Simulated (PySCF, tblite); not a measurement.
Isomers of C7H8N2Si, one GFN2-xTB conformer each. Single-point energies are computed at PBE0/pcSseg-1 (PySCF, gas phase, no added dispersion term), electronic only.

| SMILES | GFN2-xTB relative energy (kJ/mol) |
| --- | --- |
| N#Cc1ccccc1[SiH2]N | 0.0 |
| C=C1C[C@@](C#N)(CC#N)[SiH2]1 | 236.5 |

Conformers: `[N:1]#[C:2][c:3]1[cH:4][cH:5][cH:6][cH:7][c:8]1[SiH2:9][NH2:10]` with C7–C8–Si9–N10 -124°, C8–Si9–N10–H 171° and -54°; `[CH2:1]=[C:2]1[CH2:3][C@@:4]([C:5]#[N:6])([CH2:7][C:8]#[N:9])[SiH2:10]1` with C3–C4–C7–C8 55°.

Question: What does PBE0/pcSseg-1 give for the same structures?

Answer: 
```csv
SMILES,PBE0/pcSseg-1 E (Eh),PBE0/pcSseg-1 (kJ/mol),GFN2-xTB (kJ/mol),point group
N#Cc1ccccc1[SiH2]N,-669.93728,0.0,0.0,C1
C=C1C[C@@](C#N)(CC#N)[SiH2]1,-669.83942,256.9,236.5,C1
```

Both levels put the same isomer lowest. As drawn, the lower has an aromatic ring and an N–H bond, which the higher lacks; the higher has a four-membered ring and a C=C bond outside aromatic rings, which the lower lacks.

Question: Which frontier levels, dipoles and rotational constants go with these structures?

Answer: 
```csv
SMILES,"HOMO (eV, PBE0/pcSseg-1)",LUMO (eV),dipole (D),"A, B, C (MHz)"
N#Cc1ccccc1[SiH2]N,-7.44,-1.70,3.25,"1765, 1004, 680.9"
C=C1C[C@@](C#N)(CC#N)[SiH2]1,-8.10,-1.20,1.50,"1305, 1147, 788.3"
```

Question: What happens when harmonic zero-point energies from GFN2-xTB frequencies are added?

Answer: 
| SMILES | ZPE (kJ/mol) | electronic (kJ/mol) | with ZPE (kJ/mol) |
| --- | --- | --- | --- |
| N#Cc1ccccc1[SiH2]N | 336.5 | 0.0 | 0.0 |
| C=C1C[C@@](C#N)(CC#N)[SiH2]1 | 332.0 | 256.9 | 252.4 |

The zero-point energies span 4.5 kJ/mol. The order is unchanged.

Wall times with 18 atoms in the input: PBE0/pcSseg-1 NMR shielding in PySCF (2 runs), 90 s to 1.7 min each. They ran on one thread of AMD EPYC or Arm Neoverse N1. The hosts were shared, so the times are rough.
